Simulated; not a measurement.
Program: an electronic-structure code.

Input:

```yaml
crystal:
  periodic: [false, false, false]
  atoms:
    - { symbol: "N", position_ang: [0.34319, -0.712752, 1.586094] }
    - { symbol: C, position_ang: [0.25442, -0.902128, 0.330106] }
    - { symbol: O, position_ang: [0.492266, -2.137085, -0.175548] }
    - { symbol: "N", position_ang: [-0.06452, -0.009183, -0.687531] }
    - { symbol: Al, position_ang: [-0.471691, 1.748332, -0.634391] }
    - { symbol: H, position_ang: [0.144244, 0.250746, 1.856307] }
    - { symbol: H, position_ang: [0.70501, -2.693885, 0.590186] }
    - { symbol: H, position_ang: [-0.050707, -0.478147, -1.591932] }
    - { symbol: H, position_ang: [-0.493127, 2.476674, 0.764126] }
    - { symbol: H, position_ang: [-0.776086, 2.406329, -2.034616] }
basis:
  gaussian: { orbitals: def2-SVP }
hamiltonian:
  xc: b3lyp
  dispersion: d4
neb:
  order_check: false
  images: 4
  f_tol: 0.03
  max_iterations: 8
  climbing: false
  final_atoms:
    - { symbol: "N", position_ang: [0.42158045, -0.87598998, 1.25443514] }
    - { symbol: C, position_ang: [0.28433511, -1.15603297, -0.08191291] }
    - { symbol: O, position_ang: [0.49113984, -2.26344156, -0.54283752] }
    - { symbol: "N", position_ang: [-0.08603374, -0.0676225, -0.88735143] }
    - { symbol: Al, position_ang: [-0.4333666, 1.66928572, -0.56478612] }
    - { symbol: H, position_ang: [0.10912597, -0.00653866, 1.66655627] }
    - { symbol: H, position_ang: [0.59290466, -1.66392073, 1.86432733] }
    - { symbol: H, position_ang: [-0.13116557, -0.4050593, -1.848235] }
    - { symbol: H, position_ang: [-0.39136841, 2.13616531, 0.94620703] }
    - { symbol: H, position_ang: [-0.77415271, 2.58205569, -1.80360181] }
  initial_path:
    images:
      - { positions_ang: [[0.34319, -0.712752, 1.586094], [0.25442, -0.902128, 0.330106], [0.492266, -2.137085, -0.175548], [-0.06452, -0.009183, -0.687531], [-0.471691, 1.748332, -0.634391], [0.144244, 0.250746, 1.856307], [0.70501, -2.693885, 0.590186], [-0.050707, -0.478147, -1.591932], [-0.493127, 2.476674, 0.764126], [-0.776086, 2.406329, -2.034616]] }
      - { positions_ang: [[0.41275885, -0.73074194, 1.53667964], [0.32457248, -0.96686611, 0.27894578], [0.60269276, -2.22412623, -0.1728895], [0.00182358, -0.05732566, -0.74429545], [-0.49229877, 1.72091458, -0.63077357], [0.16789996, 0.24981295, 1.83228101], [0.43728737, -2.46844204, 0.74082537], [-0.0059438, -0.47294812, -1.68277896], [-0.52465316, 2.43657467, 0.81126802], [-0.84114026, 2.4620489, -1.96646135]] }
      - { positions_ang: [[0.4823277, -0.74873188, 1.48726528], [0.39472496, -1.03160422, 0.22778555], [0.71311951, -2.31116747, -0.17023099], [0.06816715, -0.10546831, -0.8010599], [-0.51290653, 1.69349716, -0.62715614], [0.19155592, 0.24887989, 1.80825501], [0.16956473, -2.24299908, 0.89146475], [0.0388194, -0.46774924, -1.77362591], [-0.55617932, 2.39647534, 0.85841004], [-0.90619452, 2.51776881, -1.8983067]] }
      - { positions_ang: [[0.49800579, -0.78137948, 1.42093351], [0.40070798, -1.08238522, 0.14538177], [0.71289428, -2.33643878, -0.24368889], [0.0638644, -0.11715621, -0.84102399], [-0.50524165, 1.67768791, -0.61323516], [0.18453232, 0.19742296, 1.77030487], [0.14714366, -2.03700623, 1.14629301], [0.02272769, -0.4531317, -1.82488651], [-0.5358276, 2.3283736, 0.89482625], [-0.90580786, 2.55291415, -1.85210386]] }
      - { positions_ang: [[0.45979312, -0.82868473, 1.33768433], [0.34252154, -1.11920909, 0.03173443], [0.60201706, -2.29994017, -0.39326321], [-0.01108467, -0.09238936, -0.86418771], [-0.46930412, 1.67348681, -0.58901064], [0.14682914, 0.09544215, 1.71843057], [0.37002416, -1.85046348, 1.50531017], [-0.05421894, -0.4290955, -1.83656075], [-0.46359801, 2.23226946, 0.92051664], [-0.83998029, 2.56748492, -1.82785283]] }
      - { positions_ang: [[0.42158045, -0.87598998, 1.25443514], [0.28433511, -1.15603297, -0.08191291], [0.49113984, -2.26344156, -0.54283752], [-0.08603374, -0.0676225, -0.88735143], [-0.4333666, 1.66928572, -0.56478612], [0.10912597, -0.00653866, 1.66655627], [0.59290466, -1.66392073, 1.86432733], [-0.13116557, -0.4050593, -1.848235], [-0.39136841, 2.13616531, 0.94620703], [-0.77415271, 2.58205569, -1.80360181]] }
  n_images: 5
```

Launched with:

```bash
$ dft run input.yaml --threads 2 --pin off --max-ram 3072MiB --backend cpu --events-out ev --progress --plain --runs-dir out
```

Q: Does this input run?

A: The input was rejected before any iteration.

```
Error: YAML parse error: error: line 44 column 3: unknown field `n_images`, expected one of images, spring, climbing, order_check, relax_end_points, f_tol, exx_force_gate, max_iterations, max_displacement, density_extrapolation, optimiser, initial_path, freeze_fraction, magnetization_jump, magnetization_bend, levels_near_fermi, parallel_images, constraints, final_atoms
  --> <input>:44:3
   |
42 |       - { positions_ang: [[0.45979312, -0.82868473, 1.33768433], [0…
43 |       - { positions_ang: [[0.42158045, -0.87598998, 1.25443514], [0…
44 |   n_images: 5
   |   ^ unknown field `n_images`, expected one of images, spring, climbing, order_check, relax_end_points, f_tol, exx_force_gate, max_iterations, max_displacement, density_extrapolation, optimiser, initial_path, freeze_fraction, magnetization_jump, magnetization_bend, levels_near_fermi, parallel_images, constraints, final_atoms
```

The B3LYP-D4/def2-SVP path search behind this (10 atoms in its input) lasted 0.02 s of wall time on 2 threads of Intel Xeon 6975P-C (Granite Rapids). The host was shared with other jobs. The program was a development build.
